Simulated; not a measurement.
Mean bond length (Å) of eight compounds of closed-shell metals: PBE-D3(BJ) beside PBE0-D3(BJ), computed with an electronic-structure code for isolated molecules in the bases named; differences from unrounded values. The eight are the first of their class met in an unordered collection, after screening for sound electronic states; none was chosen by its value. Each level has its own optimised geometry.

```json
[
 {"molecule": "Ga(F)2(OH)(SH2) (F2GaH3OS), SMILES S.[Ga]([F])([F])[OH] (of its parts, which are bonded in the computed structure), neutral, multiplicity 1", "basis": "def2-SVP", "PBE0-D3(BJ)": "1.644", "PBE-D3(BJ)": "___", "difference": "___"},
 {"molecule": "Ga(Br)2(OH) (Br2GaHO), SMILES [OH][Ga]([Br])[Br]", "basis": "def2-SVP", "PBE0-D3(BJ)": "1.816", "PBE-D3(BJ)": "1.835", "difference": "0.019"},
 {"molecule": "CH2F3Ga, SMILES F[C](F)(F)[GaH2]", "basis": "def2-SVP", "PBE0-D3(BJ)": "1.531", "PBE-D3(BJ)": "1.545", "difference": "0.014"},
 {"molecule": "C₂H₆GaNO, SMILES [OH][Ga]([NH2])[CH]=C", "basis": "def2-SVP", "PBE0-D3(BJ)": "1.315", "PBE-D3(BJ)": "1.326", "difference": "0.011"},
 {"molecule": "Ga(H)(F)2(HOMe) (CH5F2GaO), SMILES CO.[F][GaH][F] (of its parts, which are bonded in the computed structure), neutral, multiplicity 1", "basis": "def2-SVP", "PBE0-D3(BJ)": "1.429", "PBE-D3(BJ)": "___", "difference": "___"},
 {"molecule": "Al(F)2(OH)(SH2) (AlF2H3OS), SMILES S.[OH][Al]([F])[F] (of its parts, which are bonded in the computed structure), neutral, multiplicity 1", "basis": "def2-SVP", "PBE0-D3(BJ)": "1.599", "PBE-D3(BJ)": "1.615", "difference": "0.016"},
 {"molecule": "C₂H₄AlNO₂, SMILES [CH3][Al]([OH])[N]=C=O", "basis": "def2-SVP", "PBE0-D3(BJ)": "1.339", "PBE-D3(BJ)": "___", "difference": "___"},
 {"molecule": "Al(All)(Cl)(F) (C3H5AlClF), SMILES C=C[CH2][Al]([F])[Cl]", "basis": "def2-SVP", "PBE0-D3(BJ)": "1.485", "PBE-D3(BJ)": "1.496", "difference": "0.011"}
]
```

Question: What belongs in the gaps? (Estimate from the structure and the level; the computed values follow.)

Answer: 
- C₂H₄AlNO₂, SMILES [CH3][Al]([OH])[N]=C=O, PBE-D3(BJ): 1.350
- C₂H₄AlNO₂, SMILES [CH3][Al]([OH])[N]=C=O, difference: 0.011
- Ga(F)2(OH)(SH2) (F2GaH3OS), SMILES S.[Ga]([F])([F])[OH] (of its parts, which are bonded in the computed structure), neutral, multiplicity 1, PBE-D3(BJ): 1.664
- Ga(F)2(OH)(SH2) (F2GaH3OS), SMILES S.[Ga]([F])([F])[OH] (of its parts, which are bonded in the computed structure), neutral, multiplicity 1, difference: 0.020
- Ga(H)(F)2(HOMe) (CH5F2GaO), SMILES CO.[F][GaH][F] (of its parts, which are bonded in the computed structure), neutral, multiplicity 1, PBE-D3(BJ): 1.445
- Ga(H)(F)2(HOMe) (CH5F2GaO), SMILES CO.[F][GaH][F] (of its parts, which are bonded in the computed structure), neutral, multiplicity 1, difference: 0.016

PBE-D3(BJ) lies below PBE0-D3(BJ) in 0 and above it in 8 of the eight; the mean signed difference is 0.015 and the largest 0.020 Å.
